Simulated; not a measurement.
Isolated molecules relaxed with PBE0-D4/def2-TZVP; ΔE leaves out vibrations. CCSD(T)/CBS is the MP2 limit (def2-TZVPP, def2-QZVPP) plus CCSD(T) − MP2 in def2-TZVPP, frozen cores. Functionals use def2-TZVPP. For As outer-core shells are correlated without core-valence functions, which leaves a few kJ/mol of doubt a bond. Scalar relativity is left out up to krypton. Each species was taken in one conformer, which may not be the lowest.

Consider the substitution at a C–As bond: trimethylarsine + `C=C(O)C=N` → `C=C(C=N)OC` + `C[AsH]C`.

```
     species  PBE0-D4 energy (Eh)
 `C[As](C)C`          -2355.24709
 `C=C(O)C=N`           -247.09110
`C=C(C=N)OC`           -286.34026
   `C[AsH]C`          -2315.95796
```

Question: Work out ΔE.

Answer: ΔE = (-286.34026) + (-2315.95796) − (-2355.24709) − (-247.09110) = 0.03997 Eh = +25.1 kcal/mol. CCSD(T)/CBS gives +24.4 kcal/mol.

Question: What do rigid-rotor, harmonic-oscillator terms from PBE0-D4/def2-TZVP frequencies (298.15 K, 1 bar) make of the CCSD(T)/CBS value? (An estimate is asked.)

Answer: The calculation gave: ΔZPE = -0.9 kcal/mol, ΔH = +23.6 kcal/mol, ΔS = 19 J/(mol·K), ΔG = +22.2 kcal/mol.

Largest T1 diagnostic among the species: 0.013.

In def2-TZVPP, CCSD(T) changes the Hartree–Fock value by +4.6 kcal/mol (the triples alone add +0.6 kcal/mol) and MP2 changes it by +7.1 kcal/mol. At CCSD(T), def2-SVP lies −5.2 kcal/mol from the extrapolated value and def2-TZVPP −0.7 kcal/mol.

Wall-clock times of runs on species here (10 to 13 atoms): PBE0-D4/def2-TZVPP single point (4 runs), 3.1 to 4.1 s each; PBE0-D4/def2-TZVP relaxation (4 runs), 19 to 50 s each; MP2/def2-QZVPP single point (4 runs), 32 to 40 s each; PBE0-D4/def2-TZVP vibrational analysis (4 runs), 2.8 to 3.8 min each. They ran on 2 to 4 threads of various Arm Neoverse and Intel Xeon processors (where recorded). Some hosts were shared, and the program was a development build.
